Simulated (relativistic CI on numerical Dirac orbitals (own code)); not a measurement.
**Lr⁴²⁺: q coefficients and field-shift factors**

Computed by Dirac-Coulomb-Breit CI, separate exchange-only KLI orbitals for each configuration, derivatives by finite differences, unscaled Slater integrals, QED left out (own radial code, finite nucleus).

CI space (outside the closed core [Kr] 4d10): 4f¹⁴5s, 4f¹⁴5p, 4f¹⁴5d, 4f¹³5s², 4f¹⁴5f, 4f¹²5s5p², 4f¹³5s5p, 4f¹³5p². Levels of other configurations are missing.

With x = (α/α₀)² − 1 an excitation energy changes as ω = ω₀ + qx; K = 2q/ω₀ is the relative enhancement. Terms are leading LS components, so labels can repeat. The field-shift factor is F = δν/δ⟨r²⟩ for the transition from the lowest level.

Lowest level 4f¹⁴5s ²S1/2.

```csv
Level,ω₀ (cm⁻¹),q (cm⁻¹),K,F (GHz/fm²)
4f¹⁴5p ²P°1/2,759719,214600,0.565,-10700
4f¹⁴5p ²P°3/2,2034914,2.2e+06,2.16,-12700
4f¹³5s² ²F°7/2,2335122,-2.925e+06,-2.51,13100
4f¹³5s² ²F°5/2,2520174,-2.755e+06,-2.19,13200
4f¹³5s5p ⁴D7/2,3010616,-2.73e+06,-1.81,2510
4f¹³5s5p ²G9/2,3066209,-2.715e+06,-1.77,2480
4f¹³5s5p ²G7/2,3066786,-2.708e+06,-1.77,2460
4f¹³5s5p ²D5/2,3071359,-2.711e+06,-1.77,2450
4f¹⁴5d ²D3/2,3177778,2.161e+06,1.36,-12400
4f¹³5s5p ⁴G5/2,3197735,-2.56e+06,-1.6,2550
4f¹³5s5p ²G7/2,3253230,-2.545e+06,-1.56,2500
4f¹³5s5p ²D5/2,3256308,-2.532e+06,-1.55,2490
4f¹³5s5p ⁴F3/2,3262251,-2.425e+06,-1.49,2270
4f¹⁴5d ²D5/2,3409215,2.517e+06,1.48,-12600
4f¹³5p² ²F°7/2,3867043,-2.496e+06,-1.29,-8240
4f¹³5p² ²F°5/2,4057104,-2.323e+06,-1.15,-8210
4f¹³5s5p ⁴G11/2,4294588,-704400,-0.328,364
4f¹³5s5p ²D3/2,4309326,-696400,-0.323,341
4f¹³5s5p ⁴D5/2,4314229,-699200,-0.324,350
4f¹³5s5p ²F7/2,4321991,-700900,-0.324,355
4f¹³5s5p ⁴F9/2,4323053,-700900,-0.324,356
4f¹³5s5p ²D5/2,4414650,-726000,-0.329,512
4f¹³5s5p ²G9/2,4414803,-727300,-0.329,510
```

At this charge energies of transitions that change n are usually good to better than 1 %, and those within a shell (Δn = 0) to a few per cent.
